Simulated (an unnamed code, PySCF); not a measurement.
Gas-phase reaction (SMILES): CO[Si](F)(OC)OC [fluoro(trimethoxy)silane] + O (H2O) → CO[Si](O)(OC)OC [hydroxy(trimethoxy)silane] + F (HF); water cleaves one Si-F bond, a model of a ligand-exchange step.

Each molecule is optimised on its own at B3LYP-D3(BJ)/def2-TZVP (unnamed code), one conformer each, not searched for the lowest. Correlated levels leave the core frozen unless marked. No spin-orbit coupling. No relativistic terms. CBS marks a two-point X^-3 extrapolation of the correlation energy; Hartree-Fock from the larger set. The bracket is a focal-point correction in the basis named. Thermal terms are rigid-rotor harmonic-oscillator values from B3LYP-D3(BJ) frequencies (unnamed code or PySCF) at 298.15 K and 1 atm. 1 Eh = 627.5095 kcal/mol.

```csv
species,"E, RI-MP2/CBS(aug-cc-pV(T+d)Z,aug-cc-pV(Q+d)Z)+[CCSD(T)-MP2]/aug-cc-pV(T+d)Z (unnamed code) (Eh)","E, r2SCAN-D4/def2-TZVPD (unnamed code + dftd4) (Eh)",H - E (Eh)
CO[Si](F)(OC)OC,-734.15681,-734.89332,0.14425
O (H2O),-76.37791,-76.42298,0.02495
CO[Si](O)(OC)OC,-710.12530,-710.85272,0.15598
F (HF),-100.39388,-100.44728,0.01259
```

Question: Work out ΔE and ΔH at 298.15 K at the first level, then ΔH at the second.

Answer: 
1. ΔE = [(-710.12530) + (-100.39388)] - [(-734.15681) + (-76.37791)] = 0.01554 Eh = 9.8 kcal/mol at RI-MP2/CBS(aug-cc-pV(T+d)Z,aug-cc-pV(Q+d)Z)+[CCSD(T)-MP2]/aug-cc-pV(T+d)Z.
2. The terms H - E add up to -0.00063 Eh, so ΔH = (0.01554 + (-0.00063))×627.5095 = 9.4 kcal/mol.
3. At r2SCAN-D4/def2-TZVPD the same steps give ΔE = 10.2 and ΔH = 9.8 kcal/mol, a shift of +0.4 from the first level.
4. These values are not checked against measurement here, since the tables used lack a sound gas-phase enthalpy of formation for at least one species.
